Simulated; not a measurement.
Results of a calculation; reference values are marked as such.
Isoelectronic series with 60 electrons, all held in the configuration [Kr] 4d10 4f14, which need not be the ground one along the series. Code: a radial shooting solver on a logarithmic mesh with Libxc functionals. Model: scalar-relativistic Kohn-Sham, PBEsol, spin-polarised, spherical densities, finite nucleus; Fermi nuclear charge, rms radius of each element as measured or else 0.836 A^(1/3) + 0.57 fm. Total energies (hartree) and mean radii <r> (bohr) (* marks an orbital that is empty in some or all of the ions):

[
 {"ion": "Np33+", "E (hartree)": "-28226.2772", "5d*": "0.6806", "5p*": "0.6385", "5s*": "0.5922", "4f": "0.3314", "4d": "0.3434"},
 {"ion": "Pu34+", "E (hartree)": "-28987.4285", "5d*": "0.6661", "5p*": "0.6258", "5s*": "0.5800", "4f": "0.3249", "4d": "0.3375"},
 {"ion": "Am35+", "E (hartree)": "-29762.6520", "5d*": "0.6522", "5p*": "0.6135", "5s*": "0.5683", "4f": "0.3186", "4d": "0.3319"},
 {"ion": "Cm36+", "E (hartree)": "-30552.1176", "5d*": "0.6388", "5p*": "0.6018", "5s*": "0.5570", "4f": "0.3126", "4d": "0.3264"},
 {"ion": "Bk37+", "E (hartree)": "-31354.9130", "5d*": "0.6261", "5p*": "0.5904", "5s*": "0.5460", "4f": "0.3068", "4d": "0.3211"},
 {"ion": "Cf38+", "E (hartree)": "-32171.5779", "5d*": "0.6138", "5p*": "0.5795", "5s*": "0.5354", "4f": "0.3012", "4d": "0.3160"},
 {"ion": "Es39+", "E (hartree)": "-33002.7121", "5d*": "0.6021", "5p*": "0.5689", "5s*": "0.5252", "4f": "0.2959", "4d": "0.3110"},
 {"ion": "Fm40+", "E (hartree)": "-33848.1682", "5d*": "0.5908", "5p*": "0.5587", "5s*": "0.5152", "4f": "0.2907", "4d": "0.3062"},
 {"ion": "Md41+", "E (hartree)": "-34708.7057", "5d*": "0.5799", "5p*": "0.5489", "5s*": "0.5056", "4f": "0.2858", "4d": "0.3015"},
 {"ion": "No42+", "E (hartree)": "-35584.3740", "5d*": "0.5694", "5p*": "0.5393", "5s*": "0.4962", "4f": "0.2810", "4d": "0.2970"},
 {"ion": "Lr43+", "E (hartree)": "-36474.9645", "5d*": "0.5593", "5p*": "0.5301", "5s*": "0.4871", "4f": "0.2764", "4d": "0.2925"},
 {"ion": "Rf44+", "E (hartree)": "-37381.7480", "5d*": "0.5495", "5p*": "0.5212", "5s*": "0.4783", "4f": "0.2719", "4d": "0.2883"},
 {"ion": "Db45+", "E (hartree)": "-38304.5912", "5d*": "0.5401", "5p*": "0.5126", "5s*": "0.4696", "4f": "0.2676", "4d": "0.2841"},
 {"ion": "Sg46+", "E (hartree)": "-39243.8372", "5d*": "0.5310", "5p*": "0.5042", "5s*": "0.4613", "4f": "0.2634", "4d": "0.2800"},
 {"ion": "Bh47+", "E (hartree)": "-40199.8465", "5d*": "0.5222", "5p*": "0.4961", "5s*": "0.4531", "4f": "0.2594", "4d": "0.2761"},
 {"ion": "Hs48+", "E (hartree)": "-41173.2656", "5d*": "0.5137", "5p*": "0.4882", "5s*": "0.4451", "4f": "0.2554", "4d": "0.2722"},
 {"ion": "Mt49+", "E (hartree)": "-42162.9680", "5d*": "0.5055", "5p*": "0.4806", "5s*": "0.4374", "4f": "0.2517", "4d": "0.2685"},
 {"ion": "Ds50+", "E (hartree)": "-43170.9213", "5d*": "0.4975", "5p*": "0.4731", "5s*": "0.4298", "4f": "0.2480", "4d": "0.2648"},
 {"ion": "Rg51+", "E (hartree)": "-44198.0139", "5d*": "0.4898", "5p*": "0.4659", "5s*": "0.4225", "4f": "0.2444", "4d": "0.2613"}
]

Cost: 19 timed runs behind this took 0.18 to 0.2 s of wall time each (median 0.19 s), on one thread (processor not recorded).
